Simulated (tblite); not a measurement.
Compound: C3H6NSi (doublet state).
Cartesian coordinates in Å at the GFN2-xTB level; atoms count from 1:
```
atom  x, y, z in Å
Si1   -1.5350    1.0583   -0.5547
C2    -0.7922   -0.5548    0.1255
C3     0.6970   -0.5833   -0.1083
C4     1.6336   -0.0787    0.8743
N5     1.5892   -1.3316    0.8454
H6    -1.0532    2.2352    0.1602
H7    -1.3909    1.1815   -1.9995
H8    -1.2460   -1.4230   -0.3561
H9    -0.9871   -0.6480    1.1955
H10    1.0011   -0.6025   -1.1511
H11    2.0891    0.7495    1.3620
```

All values are computed: GFN2-xTB (tblite) harmonic vibrations without scaling, gas phase. This tight-binding method is rough: wavenumbers can miss measured ones by several per cent, in bad cases by 10 to 20. Modes of hydrogen on silicon can be 10 to 20 % off. One conformer, not necessarily the lowest. Open shells enter through the occupations alone, without spin polarisation, and single modes of such species can be off by tens of per cent.

Harmonic wavenumbers (cm⁻¹): 58.7, 121.5, 179.6, 372.7, 386.6, 482.3, 533.0, 748.6, 753.0, 767.3, 798.0, 824.0, 916.9, 996.8, 1010.1, 1138.6, 1227.2, 1268.2, 1370.0, 1469.1, 1780.6, 2289.5, 2310.2, 2967.5, 2983.0, 2999.0, 3216.8.

A = 12947, B = 2111, C = 1965 MHz; mass 84.027 u (most abundant isotopes); point group C1, symmetry number 1; spin multiplicity 2.

Problem. What is the zero-point energy?

Solution. ½Σν̃ = 16984 cm⁻¹ = 48.56 kcal/mol.

Problem. Give the ideal-gas entropy at 273.15 K and 1 bar in the rigid-rotor, harmonic-oscillator model (classical rotation).

Solution. Translation 38.79, rotation 25.93, vibration 13.48, spin (R ln 2) 1.38: S = 79.6 cal/(mol K).

Problem. And Cp and H(273.15 K) − H(0)?

Solution. Cp = 23.21 cal/(mol K), of which vibrations give 15.26 (their classical limit is 27 R = 53.7); H(273.15 K) − H(0) = 4.17 kcal/mol without the zero-point energy, 2.00 from vibrations.

Problem. How do the functions run with temperature in this model?

Solution. 
```csv
T (K),S (cal/(mol K)),Cp (cal/(mol K)),H − H(0) (kcal/mol),G − H(0) (kcal/mol),ln q(vib)
150,68.2,15.8,1.77,-8.45,1.49
250,77.6,21.8,3.65,-15.75,2.80
298.15,81.7,24.7,4.77,-19.59,3.45
400,89.8,30.3,7.58,-28.33,4.85
600,103.7,38.5,14.51,-47.71,7.60
900,120.9,46.1,27.30,-81.49,11.53
```

q(vib) and H(0) count from the zero-point level.

Problem. Which modes carry the vibrational entropy at 273.15 K?

Solution. 58.7 cm⁻¹: 4.33; 121.5 cm⁻¹: 2.91; 179.6 cm⁻¹: 2.17; 372.7 cm⁻¹: 0.94; 386.6 cm⁻¹: 0.89; 482.3 cm⁻¹: 0.60 cal/(mol K); the other 21 give 1.66 together.

Problem. What must be added to the electronic energy to get the Gibbs energy at 273.15 K and 1 bar?

Solution. ZPE + [H(273.15 K) − H(0)] − T·S = 48.56 + 4.17 − 21.74 = 30.99 kcal/mol.

Hindered rotation and anharmonicity are outside this model. Other conformers, if any are populated, would add a mixing term that is left out. The structure is chiral; the term R ln 2 for an equal mix with its mirror image is left out.

The GFN2-xTB harmonic vibrations run behind this (11 atoms in its input) took 0.21 s of wall time on one thread of Arm Neoverse V1. The host was shared with other jobs, which can slow a run.
